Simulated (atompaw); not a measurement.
# Building the PAW (atompaw) potential for cobalt (LDA (PW92), scalar-relativistic).

The input file (atompaw 4.2.0.5):

```
Co 27
LDA-PW scalarrelativistic loggrid 1500 logderivrange -10 5 376
4 4 3 0 0 0
4 0 1
4 1 0
3 2 7
0 0 0
c
c
v
v
c
v
v
v
2
1.75 1.50 1.55 1.05
n
n
y
-0.9
n
custom polynom gramschmidtortho besselshape
3 0.5 troulliermartins
0.80
1.75
0.95
1.75
1.75
1.75
PWSCFOUT
UPFDX 0.0125d0 UPFXMIN -7.d0 UPFZMESH 27.d0
END
```

Command:

```bash
atompaw < Co.input > Co.log
```

Resulting log (summary file):

```
Completed calculations for Co (AE)

 Exchange-correlation type: LDA, Perdew-Wang correlation

 Radial integration grid is logarithmic
 r0 =   3.0804019E-04 h =   8.3170852E-03   n =      1500 rmax =   8.0000000E+01

 Scalar relativistic calculation

 AEatom converged in  30 iterations
   nz     =  27.00
   delta  =       9.341504076632E-17

 All Electron Orbital energies:
  n  l      occupancy      energy
  1  0      2.0000000E+00 -5.5753749E+02
  2  0      2.0000000E+00 -6.6578522E+01
  3  0      2.0000000E+00 -8.1417075E+00
  4  0      1.0000000E+00 -9.6085370E-01
  2  1      6.0000000E+00 -5.7198357E+01
  3  1      6.0000000E+00 -5.4702338E+00
  4  1      0.0000000E+00 -5.6408754E-01
  3  2      7.0000000E+00 -1.2706146E+00

 Total energy
   Total                    :    -2780.87255821696954

 ---
 Completed calculations for Co (SC)

 Exchange-correlation type: LDA, Perdew-Wang correlation

 Radial integration grid is logarithmic
 r0 =   3.0804019E-04 h =   8.3170852E-03   n =      1500 rmax =   8.0000000E+01

 Scalar relativistic calculation

 SCatom converged in   2 iterations
   nz     =  27.00
   delta  =       8.323899319054E-18

 Valence Electron Orbital energies:
  n  l      occupancy      energy
   3  0      2.0000000E+00 -8.1417075E+00
   4  0      1.0000000E+00 -9.6085370E-01
   3  1      6.0000000E+00 -5.4702338E+00
   4  1      0.0000000E+00 -5.6408754E-01
   3  2      7.0000000E+00 -1.2706146E+00

 Total energy
   Total                    :    -2780.87255821780218
   Valence                  :     -370.63205226759612

 PAW parameters:
       lmax =            2
         rc =    1.7582397720845502
        irc =         1041
   rc_shape =    1.5011906593202948
    rc_vloc =    1.5519832377837766
    rc_core =    1.0497328192458528
   Vloc: Norm-conserving Troullier-Martins with l= 3;e=   5.0000E-01
   Projector type: polynomial pseudization + Gram-Schmidt ortho.
   Bessel compensation charge shape zeroed at   1.5012E+00

 Number of basis functions     6
 No.   n  nodes  l      Energy         Cp coeff         Occ
  1    3    2    0   -0.8141708E+01  0.1000000E+01  0.2000000E+01
  2    4    3    0   -0.9608537E+00  0.1438731E+01  0.1000000E+01
  3    3    1    1   -0.5470234E+01  0.1000000E+01  0.6000000E+01
  4    4    2    1   -0.5640875E+00  0.1424719E+01  0.0000000E+00
  5    3    0    2   -0.1270615E+01  0.1000000E+01  0.7000000E+01
  6  999    1    2   -0.9000000E+00  0.9326194E-02  0.0000000E+00

 Eigenvalues of overlap operator (in the basis of projectors):
    1        5.65316904E-01
    2        7.33848033E-01
    3        1.35467264E+00
    4        1.44908630E+01
    5        4.06542309E+02
    6        5.57154502E+03

 Orbital leakage outside PAW augmentation regions
   orb  is_core?  %out_of_sphere
   1 0    T           0.00
   2 0    T           0.00
   3 0    F           0.59
   4 0    F          82.55
   2 1    T           0.00
   3 1    F           1.44
   4 1    F          92.43
   3 2    F          11.53

 Summary of PAW energies
   Total valence energy     :   -370.63184219733961
   Smooth energy            :     58.82125176000280
   One center               :   -429.45309395734239
   Smooth kinetic           :     77.03718708172781
   Vloc energy              :    -22.42145020959423
   Smooth exch-corr         :    -18.28649207457133
   One-center xc            :    -95.10216401987714
```

The run took about 3 s on one core of a shared server CPU.
